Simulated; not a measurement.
`FC/C=C/Br` + H₂ → `C=CCF` + HBr at 600 K and 1 bar (hydrogenolysis of a C–Br bond).

Calculated with an electronic-structure code (gas phase, PBE0-D4/def2-TZVP geometries, no zero-point term in ΔE). CCSD(T)/CBS is the MP2 limit (def2-TZVPP, def2-QZVPP) plus CCSD(T) − MP2 in def2-TZVPP, frozen cores. This one scheme is used for every species. For Br outer-core shells are correlated without core-valence functions, which leaves a few kJ/mol of doubt a bond. Scalar relativity is left out up to krypton. One conformer a species, not always the lowest.

| species | CCSD(T)/CBS energy (Eh) | H − E (kJ/mol) | S (J/(mol·K)) |
| --- | --- | --- | --- |
| `FC/C=C/Br` | -2789.64036 | 217.3 | 403.4 |
| H₂ | -1.17544 | 43.9 | 150.8 |
| `C=CCF` | -216.92453 | 234.5 | 347.2 |
| HBr | -2573.91920 | 33.5 | 219.1 |

H − E and S are ideal-gas, rigid-rotor, harmonic terms from PBE0-D4/def2-TZVP, for one conformer and one mirror image of each species. For small species the MP2-based limit differs from directly extrapolated CCSD(T) by up to some mEh (0.8 for H₂); such offsets cancel only in part. 1 Eh = 2625.50 kJ/mol, R = 8.31446 J/(mol·K).

Q: By hand: ΔE, ΔH, ΔS and ΔG.

A: ΔE = (-216.92453) + (-2573.91920) − (-2789.64036) − (-1.17544) = -0.02793 Eh = -73.3 kJ/mol. Δ(H − E) = 234.5 + 33.5 − 217.3 − 43.9 = 6.8, so ΔH = -66.5 kJ/mol. ΔS = 347.2 + 219.1 − 403.4 − 150.8 = 12.1 J/(mol·K). ΔG = -66.5 − 600 × (12.1)/1000 = -73.8 kJ/mol.

Q: By hand: the equilibrium constant, and the temperature at which ΔG would vanish if ΔH and ΔS stayed fixed.

A: log₁₀ K = −ΔG/(RT ln 10) = 6.4. ΔH and −TΔS have one sign here, so there is no such temperature.

The number of gas molecules stays the same, so ΔS is small and ΔH decides. A doubt of 5 kJ/mol in ΔE shifts log₁₀ K by 0.4 here. Other conformers and mirror images would add mixing entropy, several J/(mol·K) or more a flexible species. These are equilibria of isolated gas molecules and say nothing of rates. Largest T1 diagnostic: 0.011 (customary marks: 0.02 for closed shells, 0.045 for open ones).

ΔS is within the doubt of such terms, so its sign, and with it that verdict, could turn.

Wall times of runs on species here (2 to 9 atoms): PBE0-D4/def2-TZVPP single point (4 runs), 0.05 to 2.6 s each on 2 to 4 threads; CCSD(T)/def2-QZVPP single point (3 runs), 0.15 to 7 s each on 2 threads, plus one NVIDIA H100 GPU for one of the runs; PBE0-D4/def2-TZVP relaxation (4 runs), 0.15 to 31 s each on 2 to 4 threads; PBE0-D4/def2-TZVP vibrational analysis (4 runs), 0.15 s to 1.9 min each on 2 to 4 threads. They ran on AMD EPYC 7B13 or AMD EPYC 7R13 (where recorded). Some hosts and some GPUs were shared, and the program was a development build.
